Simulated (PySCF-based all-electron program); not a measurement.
Results of a calculation; reference values are marked as such.
C₄NiO₄, singlet: all-electron forces

Method: all-electron DFT (in-house code on PySCF), basis-limit composite values; Koelling–Harmon scalar relativity, no spin–orbit coupling, spin-restricted. Forces are good to about 0.024 eV/Å. Atoms are numbered as listed.

Shape A:

```xyz
9

Ni    0.0000    0.0000    0.0000
C     1.0438    1.0438    1.0438
C    -1.0438   -1.0438    1.0438
C    -1.0438    1.0438   -1.0438
C     1.0438   -1.0438   -1.0438
O     1.7072    1.7072    1.7072
O    -1.7072   -1.7072    1.7072
O    -1.7072    1.7072   -1.7072
O     1.7072   -1.7072   -1.7072
```

PBE forces:

```csv
atom,Fx,Fy,Fz (eV/Å)
Ni1,0.000,0.000,0.000
C2,0.093,0.093,0.093
C3,-0.093,-0.093,0.093
C4,-0.093,0.093,-0.093
C5,0.093,-0.093,-0.093
O6,-0.075,-0.075,-0.075
O7,0.075,0.075,-0.075
O8,0.075,-0.075,0.075
O9,-0.075,0.075,0.075
```

(1) What forces does r2SCAN give in shape A?

Shape B:

```xyz
9

Ni    0.0000    0.0000    0.0000
C     1.1482    1.1482    1.1482
C    -1.0438   -1.0438    1.0438
C    -1.0438    1.0438   -1.0438
C     1.0438   -1.0438   -1.0438
O     1.8116    1.8116    1.8116
O    -1.7072   -1.7072    1.7072
O    -1.7072    1.7072   -1.7072
O     1.7072   -1.7072   -1.7072
```

Against shape A, Ni1–C2 goes from 1.808 to 1.989 Å.

PBE forces:

```csv
atom,Fx,Fy,Fz (eV/Å)
Ni1,0.647,0.647,0.647
C2,-0.585,-0.585,-0.585
C3,0.118,0.118,0.218
C4,0.118,0.218,0.118
C5,0.218,0.118,0.118
O6,-0.376,-0.376,-0.376
O7,-0.016,-0.016,-0.106
O8,-0.016,-0.106,-0.016
O9,-0.106,-0.016,-0.016
```

(2) What forces does r2SCAN give in shape B?

Shape C:

| atom | x (Å) | y (Å) | z (Å) |
| --- | --- | --- | --- |
| Ni | 0.0000 | 0.0000 | 0.0000 |
| C | 0.9395 | 0.9395 | 0.9395 |
| C | -1.0438 | -1.0438 | 1.0438 |
| C | -1.0438 | 1.0438 | -1.0438 |
| C | 1.0438 | -1.0438 | -1.0438 |
| O | 1.6028 | 1.6028 | 1.6028 |
| O | -1.7072 | -1.7072 | 1.7072 |
| O | -1.7072 | 1.7072 | -1.7072 |
| O | 1.7072 | -1.7072 | -1.7072 |

Against shape A, Ni1–C2 goes from 1.808 to 1.627 Å.

PBE forces:

```tsv
atom	Fx	Fy	Fz (eV/Å)
Ni1	-2.391	-2.391	-2.391
C2	2.449	2.449	2.449
C3	-0.337	-0.337	-0.037
C4	-0.337	-0.037	-0.337
C5	-0.037	-0.337	-0.337
O6	0.336	0.336	0.336
O7	0.170	0.170	-0.023
O8	0.170	-0.023	0.170
O9	-0.023	0.170	0.170
```

(3) What forces does r2SCAN give in shape C?

## Answers

(1) The forces move by 0.889 eV/Å (r.m.s. over the atoms) from PBE.

```
atom      Fx      Fy  Fz (eV/Å)
 Ni1   0.000   0.000      0.000
  C2   0.554   0.554      0.554
  C3  -0.554  -0.554      0.554
  C4  -0.554   0.554     -0.554
  C5   0.554  -0.554     -0.554
  O6  -0.692  -0.692     -0.692
  O7   0.692   0.692     -0.692
  O8   0.692  -0.692      0.692
  O9  -0.692   0.692      0.692
```

(2) The forces move by 0.898 eV/Å (r.m.s. over the atoms) from PBE.

```tsv
atom	Fx	Fy	Fz (eV/Å)
Ni1	0.586	0.586	0.586
C2	-0.064	-0.064	-0.064
C3	-0.329	-0.329	0.684
C4	-0.329	0.684	-0.329
C5	0.684	-0.329	-0.329
O6	-1.012	-1.012	-1.012
O7	0.593	0.593	-0.723
O8	0.593	-0.723	0.593
O9	-0.723	0.593	0.593
```

(3) The forces move by 0.880 eV/Å (r.m.s. over the atoms) from PBE.

| atom | Fx | Fy | Fz (eV/Å) |
| --- | --- | --- | --- |
| Ni1 | -2.329 | -2.329 | -2.329 |
| C2 | 2.850 | 2.850 | 2.850 |
| C3 | -0.813 | -0.813 | 0.413 |
| C4 | -0.813 | 0.413 | -0.813 |
| C5 | 0.413 | -0.813 | -0.813 |
| O6 | -0.257 | -0.257 | -0.257 |
| O7 | 0.792 | 0.792 | -0.636 |
| O8 | 0.792 | -0.636 | 0.792 |
| O9 | -0.636 | 0.792 | 0.792 |
